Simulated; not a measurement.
Pa IV, 88 electrons, occupied as [Rn] 5f1.5 7p0.5 (fractional occupations, a model configuration). Calculated with a radial shooting solver on a logarithmic mesh with Libxc functionals: scalar-relativistic Kohn-Sham, PBE, spin-polarised, spherical densities, finite nucleus; open shells are filled with parallel spins first (spin-orbit coupling, left out, can overturn this in heavy ions); Fermi nuclear charge, rms radius 5.6995 fm.

Normalised radial functions P(r) = r R(r), r in bohr:

```
   r/bohr * 6p up, o 5f down, + 7p up (the largest magnitude, 0.877, reaches the edge; | marks zero, & curves that meet)
 0.002318                             &
 0.003745                             &*
 0.006005                             &*
 0.009704                             o+*
  0.01568                             o + *
  0.02514                             o +  *
  0.04063                             o + *
  0.06566                            &| o
   0.1053                      *   +  |    o
   0.1701                             &          o
   0.2749                             |   +     * o
   0.4408                        *  + |o
   0.7123          o     *       +    |
    1.151  o                          |       +       *
    1.846          o                  |    +                    *
    2.983              +       o      |        *
     4.82              +             o|*
    7.728                          +  &
    12.49                             &
```

6p up: eigenvalue -47.199 eV, 4 radial nodes at r = 0.0604, 0.172, 0.397, 0.905 bohr, <r> = 1.80 bohr, 90 % of the charge inside 2.56 bohr. 5f down (empty): eigenvalue -26.882 eV, 1 radial node at r = 0.449 bohr, <r> = 1.44 bohr, 90 % of the charge inside 2.30 bohr. 7p up: eigenvalue -17.136 eV, 5 radial nodes at r = 0.0603, 0.171, 0.394, 0.879, 2.11 bohr, <r> = 4.03 bohr, 90 % of the charge inside 5.66 bohr.

The calculation behind this needed 0.35 s of wall time on one thread (processor not recorded).
